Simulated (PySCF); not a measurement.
C₂H₄N (SMILES C1C[N-]1), charge -1, singlet, at a GFN2-xTB geometry (in this run its highest filled SCF level lies above zero, so its values depend strongly on the basis, on diffuse functions most of all). Base run: BLYP/def2-SV(P) in PySCF.

The PySCF input:
```python
from pyscf import gto, scf, dft

mol = gto.Mole()
mol.atom = '''
    C     0.00053708   -0.29763305    0.73739135
    N     0.02207973    0.89812000   -0.00210434
    C    -0.01524667   -0.30069722   -0.73598944
    H    -0.91663414   -0.64909318    1.27941084
    H    -0.94380325   -0.65436763   -1.25676992
    H     0.91065294   -0.69406156    1.25992935
    H     0.88348383   -0.69933602   -1.27625141
'''
mol.basis = 'def2-sv(p)'
mol.charge = -1
mol.verbose = 3
mol.build()

mf = dft.RKS(mol)
mf.xc = 'blyp'
mf.kernel()
```

The base run was repeated with changes; each row names its change, and settings that it needs were set with it.

```csv
change,ΔE vs base (µEh),fitting functions
base,0.0,-
auxbasis = even-tempered beta=2.0,-164,391
auxbasis = cc-pvtz-ri,-221,363
auxbasis = even-tempered beta=3.0,-845,254
auxbasis = cc-pvtz-jkfit,-94.9,357
auxbasis = cc-pvdz-jkfit,-206,302
auxbasis = def2-universal-jfit,-191,191
auxbasis = def2-tzvp-ri,-207,288
auxbasis = autoaux,-410,369
auxbasis = even-tempered beta=1.6,-87.9,574
```

A fitting set is made for a task (jfit for Coulomb, jkfit for Coulomb and exchange, ri for correlation) and for a family of orbital bases.
